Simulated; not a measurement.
Results of a calculation; reference values are marked as such.
Species: Pr4+. Configuration: [Kr] 4d10 4f1 5s1.5 5p6 5d0.5 (fractional occupations, a model configuration). Code: a radial shooting solver on a logarithmic mesh with Libxc functionals. Model: scalar-relativistic Kohn-Sham, r2SCAN, spin-polarised, spherical densities, finite nucleus; open shells are filled with parallel spins first (spin-orbit coupling, left out, can overturn this in heavy ions); meta-GGA in the generalised Kohn-Sham scheme; Fermi nuclear charge, rms radius 4.8919 fm.

Normalised radial functions P(r) = r R(r), r in bohr:

r,5p up,4f up,5d up
0.003528,0.0070,0.0000,0.0001
0.004668,0.0113,0.0000,0.0002
0.006225,0.0184,0.0000,0.0003
0.008237,0.0292,0.0000,0.0007
0.01099,0.0462,0.0000,0.0016
0.01454,0.0703,0.0001,0.0033
0.01939,0.1045,0.0002,0.0070
0.02565,0.1461,0.0006,0.0141
0.03421,0.1916,0.0016,0.0280
0.04527,0.2238,0.0042,0.0520
0.06038,0.2183,0.0109,0.0922
0.07989,0.1453,0.0262,0.1479
0.1066,-0.0126,0.0604,0.2135
0.141,-0.2065,0.1262,0.2588
0.188,-0.3292,0.2460,0.2393
0.2488,-0.2370,0.4238,0.1126
0.3318,0.0940,0.6567,-0.1189
0.4426,0.4388,0.8887,-0.3452
0.5856,0.4466,1.0307,-0.3920
0.781,-0.0035,1.0148,-0.1580
1.033,-0.5988,0.8505,0.2626
1.378,-0.9290,0.6002,0.6624
1.824,-0.8046,0.3535,0.8035
2.432,-0.4334,0.1581,0.6427
3.218,-0.1438,0.0512,0.3528
4.293,-0.0247,0.0099,0.1198
5.68,-0.0021,0.0011,0.0235

5p up: eigenvalue -63.702 eV, 3 radial nodes at r = 0.105, 0.310, 0.780 bohr, <r> = 1.60 bohr, 90 % of the charge inside 2.29 bohr. 4f up: eigenvalue -50.360 eV, 0 radial nodes, <r> = 0.925 bohr, 90 % of the charge inside 1.53 bohr. 5d up: eigenvalue -36.622 eV, 2 radial nodes at r = 0.289, 0.875 bohr, <r> = 2.04 bohr, 90 % of the charge inside 2.98 bohr.

The run behind this took 0.27 s of wall time on one thread of Arm Neoverse N1. The host was shared with other jobs, which can slow a run.
